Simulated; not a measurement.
Bk19+, configuration [Xe] 4f14 5d10.

All-electron calculation, scalar-relativistic Kohn-Sham, LB94 model potential, spin-unpolarised, spherical densities, finite nucleus; Fermi nuclear charge, rms radius 5.82 fm (estimated from 0.836 A^(1/3) + 0.57 fm). Program: a radial shooting solver on a logarithmic mesh with Libxc functionals.

Energy parts (eV):
kinetic: 1048082.36
electron-nucleus: -2192577.76
Hartree: 289102.23
(The LB94 potential has no energy functional, so no total or exchange-correlation energy is given.)

Orbitals (lengths in bohr, moments of r in powers of bohr; r(max) is where P^2 peaks):
[
 {"orbital": "1s", "occ.": "2", "eigenvalue (eV)": "-132869.1", "<r^2>": "0.0002241", "<r^4>": "1.462e-07", "<r>": "0.01258", "r(max)": "0.007352"},
 {"orbital": "2s", "occ.": "2", "eigenvalue (eV)": "-25718.06", "<r^2>": "0.003322", "<r^4>": "0.00001946", "<r>": "0.05276", "r(max)": "0.04439"},
 {"orbital": "2p", "occ.": "6", "eigenvalue (eV)": "-21036.58", "<r^2>": "0.003058", "<r^4>": "0.00001873", "<r>": "0.04991", "r(max)": "0.03853"},
 {"orbital": "3s", "occ.": "2", "eigenvalue (eV)": "-6918.051", "<r^2>": "0.02128", "<r^4>": "0.0006836", "<r>": "0.1363", "r(max)": "0.1261"},
 {"orbital": "3p", "occ.": "6", "eigenvalue (eV)": "-5634.658", "<r^2>": "0.02330", "<r^4>": "0.0008486", "<r>": "0.1417", "r(max)": "0.1302"},
 {"orbital": "3d", "occ.": "10", "eigenvalue (eV)": "-4607.434", "<r^2>": "0.01949", "<r^4>": "0.0006597", "<r>": "0.1292", "r(max)": "0.1067"},
 {"orbital": "4s", "occ.": "2", "eigenvalue (eV)": "-2115.798", "<r^2>": "0.09714", "<r^4>": "0.01344", "<r>": "0.2935", "r(max)": "0.2801"},
 {"orbital": "4p", "occ.": "6", "eigenvalue (eV)": "-1697.956", "<r^2>": "0.1148", "<r^4>": "0.01906", "<r>": "0.3181", "r(max)": "0.3019"},
 {"orbital": "4d", "occ.": "10", "eigenvalue (eV)": "-1307.189", "<r^2>": "0.1239", "<r^4>": "0.02332", "<r>": "0.3284", "r(max)": "0.3044"},
 {"orbital": "4f", "occ.": "14", "eigenvalue (eV)": "-905.4617", "<r^2>": "0.1178", "<r^4>": "0.02395", "<r>": "0.3185", "r(max)": "0.2607"},
 {"orbital": "5s", "occ.": "2", "eigenvalue (eV)": "-781.4996", "<r^2>": "0.3887", "<r^4>": "0.2089", "<r>": "0.5900", "r(max)": "0.5681"},
 {"orbital": "5p", "occ.": "6", "eigenvalue (eV)": "-643.3792", "<r^2>": "0.4864", "<r^4>": "0.3292", "<r>": "0.6594", "r(max)": "0.6318"},
 {"orbital": "5d", "occ.": "10", "eigenvalue (eV)": "-505.1149", "<r^2>": "0.6120", "<r^4>": "0.5312", "<r>": "0.7377", "r(max)": "0.6978"},
 {"orbital": "6s", "occ.": "0", "eigenvalue (eV)": "-395.4687", "<r^2>": "1.295", "<r^4>": "2.230", "<r>": "1.082", "r(max)": "1.079"},
 {"orbital": "5f", "occ.": "0", "eigenvalue (eV)": "-368.8064", "<r^2>": "0.8245", "<r^4>": "0.9987", "<r>": "0.8528", "r(max)": "0.7887"},
 {"orbital": "6p", "occ.": "0", "eigenvalue (eV)": "-342.6694", "<r^2>": "1.590", "<r^4>": "3.367", "<r>": "1.197", "r(max)": "1.202"},
 {"orbital": "6d", "occ.": "0", "eigenvalue (eV)": "-285.3357", "<r^2>": "2.004", "<r^4>": "5.400", "<r>": "1.340", "r(max)": "1.357"}
]

The highest occupied level is 5d at -505.11 eV. The electron density at the nucleus is 1.056e+07 e/bohr^3 (large components only).

Time and hardware: the calculation behind this took 8.2 s of wall time on one thread (processor not recorded).
